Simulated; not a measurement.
C2H5BO2, SMILES `C=COBO`. Charge 0, multiplicity 1.

Z-matrix (Å, degrees):
```
C
C 1 1.324
H 1 1.081 2 119.4
H 1 1.083 2 122.2 3 179.6
O 2 1.358 1 125.7 3 -179.1
H 2 1.085 1 122.3 3 -1.5
B 5 1.362 2 123.8 1 -42.5
O 7 1.354 5 116.1 2 172.0
H 7 1.199 5 121.2 2 -9.2
H 8 0.958 7 112.6 5 177.4
```

(1) Give the diagnostics of a CCSD(T)/def2-TZVPP run (frozen core, the Gaussian-basis code of the program). (Best estimate.)

Results:

(1) Computed: T1 = 0.0134, largest single amplitude 0.025, largest double 0.060, (T) share of the correlation energy 3.9 %, 9 CCSD cycles. The RHF solution is stable towards an unrestricted one. T1 lies under the customary mark of 0.02 for closed shells.
